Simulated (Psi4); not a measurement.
C₄H₁₀O, triplet, at the geometry of the source list (a higher spin typed on purpose: for a closed-shell molecule this is an excited state), with bond 7-1 at 2.0 times its length. Base run: TPSS/STO-3G (Psi4).

The Psi4 input:
```
memory 2 GB

molecule mol {
0 3
  C    -0.181300   -1.371700   -0.419200
  C    -0.102800    0.013400    0.233700
  C    -0.602900    1.082400   -0.745100
  C     1.330500    0.317200    0.667300
  O    -0.884300    0.036800    1.421200
  H     0.455500   -1.412800   -1.298400
  H     0.468900   -2.892700    0.991800
  H    -1.203700   -1.594500   -0.721700
  H    -0.576400    2.060000   -0.270400
  H     0.022900    1.105700   -1.632800
  H    -1.627600    0.873000   -1.049400
  H     1.996100    0.317600   -0.190600
  H     1.662900   -0.432400    1.379600
  H     1.367200    1.288900    1.151000
  H    -1.799800   -0.151300    1.188400
}

set basis sto-3g
set reference uks

energy('tpss')
print_variables()
```

Variants of this job, named by their change:

```json
[
 {"change": "base", "ΔE vs base (µEh)": "0.0", "SCF cycles": "11", "grid points": "317083", "basis functions": "35", "outcome": "converged"},
 {"change": "scf_type = pk", "ΔE vs base (µEh)": "1826", "SCF cycles": "11", "grid points": "317083", "basis functions": "35", "outcome": "converged"},
 {"change": "df_basis_scf = cc-pvqz-jkfit", "ΔE vs base (µEh)": "1629", "SCF cycles": "11", "grid points": "317083", "basis functions": "35", "outcome": "converged"},
 {"change": "basis_guess = true", "ΔE vs base (µEh)": "0.0", "SCF cycles": "8", "grid points": "317083", "basis functions": "35", "outcome": "converged"},
 {"change": "scf_type = cd", "ΔE vs base (µEh)": "1657", "SCF cycles": "11", "grid points": "317083", "basis functions": "35", "outcome": "converged"},
 {"change": "guess = modhuckel", "ΔE vs base (µEh)": "0.0", "SCF cycles": "15", "grid points": "317083", "basis functions": "35", "outcome": "converged"},
 {"change": "soscf = true", "ΔE vs base (µEh)": "-", "SCF cycles": "-", "grid points": "-", "basis functions": "35", "outcome": "stopped with an error"},
 {"change": "dft_pruning_scheme = robust", "ΔE vs base (µEh)": "0.1", "SCF cycles": "11", "grid points": "216053", "basis functions": "35", "outcome": "converged"},
 {"change": "damping_percentage = 50", "ΔE vs base (µEh)": "-0.1", "SCF cycles": "35", "grid points": "317083", "basis functions": "35", "outcome": "converged"},
 {"change": "scf_type = dfdirj+cosx", "ΔE vs base (µEh)": "0.0", "SCF cycles": "12", "grid points": "317083", "basis functions": "35", "outcome": "converged"},
 {"change": "level_shift = 0.3", "ΔE vs base (µEh)": "0.0", "SCF cycles": "11", "grid points": "317083", "basis functions": "35", "outcome": "converged"},
 {"change": "ints_tolerance = 1e-8", "ΔE vs base (µEh)": "0.0", "SCF cycles": "11", "grid points": "317083", "basis functions": "35", "outcome": "converged"},
 {"change": "diis_max_vecs = 15", "ΔE vs base (µEh)": "0.0", "SCF cycles": "11", "grid points": "317083", "basis functions": "35", "outcome": "converged"}
]
```

Open shells are given as the SCF converged; they aren't shown to be the lowest states, and a large step between rows can be another state.

- soscf = true: ended with `Fatal Error: Vx: UKS does not support rotated V builds for MGGA's`
